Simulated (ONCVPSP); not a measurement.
## What one change does to a pseudopotential (At (Z = 85), ONCV)

```json
{
 "Element": "At",
 "Generator": "ONCVPSP 4.0.1",
 "Type": "optimised norm-conserving Vanderbilt (ONCV)",
 "Functional": "PBEsol",
 "Relativity": "scalar-relativistic",
 "Frozen core": "[Kr] 4d10 4f14",
 "Valence charge": "25",
 "Reference configuration": "5s2 5p6 5d10 6s2 6p3 (charge +2)",
 "Partial waves": "5s+6s: rc 1.40 bohr, ncon 5, nbas 10, qcut 10.4 1/bohr, 2 projectors; 5p+6p: rc 1.55 bohr, ncon 4, nbas 8, qcut 9.6 1/bohr, 2 projectors; 5d: rc 1.40 bohr, ncon 4, nbas 9, qcut 8.9 1/bohr, 3 projectors, debl 2.7 Ha",
 "Local potential": "polynomial inside 0.95 bohr (lpopt 5, dvloc0 6 Ha)",
 "Core correction": "Teter function, fcfact 3.75, rcfact 1.6"
}
```

Change: d: rc 1.02.

Cutoffs: the cutoffs (Ha) at which the residual kinetic energy of the hardest occupied pseudo-wave falls to 1 and 0.1 mHa per electron; they do not see the model core or the augmentation charge, which bear on the density cutoff. Errors are all-electron minus pseudo energies relative to the spin-unpolarised reference configuration.

Problem. What does the change do?

Solution. The potential gets harder (40 Ha and 47 Ha → 40 Ha and 169 Ha); a bound ghost appears in d, which as a rule spoils a file; the errors of the 4 common tests hardly move. A smaller radius makes the pseudo-wave follow the all-electron one further in, where it bends more sharply, so more plane waves are needed.

```tsv
quantity	base	changed
cutoff, loose	40 Ha	40 Ha
cutoff, tight	47 Ha	169 Ha
loose cutoff by channel	s 40 Ha, p 21 Ha, d 30 Ha	s 40 Ha, p 21 Ha, d 30 Ha
bound ghosts	none	d
GHOST(+) flags under 300 eV	s at 211.6 eV	s at 211.6 eV
error for 5s2 5p6 5d10 6s2 6p5, meV [ΔE -29.28 eV]	+13	+13
error for 5s2 5p6 5d10 6s2 6p4, meV [ΔE -18.76 eV]	+8.8	+8.7
error for 5s2 5p6 5d10 6s2 6p2, meV [ΔE 27.70 eV]	-15	-15
error for 5s2 5p6 5d9 6s2 6p6, meV [ΔE 5.43 eV]	-23	-20
s: phases at 1.42 bohr within 0.05 rad from the reference energy up to (Ha; the scan ends near 5)	to the end of the scan	to the end of the scan
p: phases at 1.57 bohr within 0.05 rad from the reference energy up to (Ha; the scan ends near 5)	to the end of the scan	to the end of the scan
rms error of d²Exc/dni dnj with the model core, mHa	1.83	1.83
```

 A true bound ghost makes a file unfit for plane-wave use even where its test errors are small: the radial tests pick states by their node count and pass the ghost by.

Two timed runs behind this took 6.3 s of wall time each, on one thread (processor not recorded).
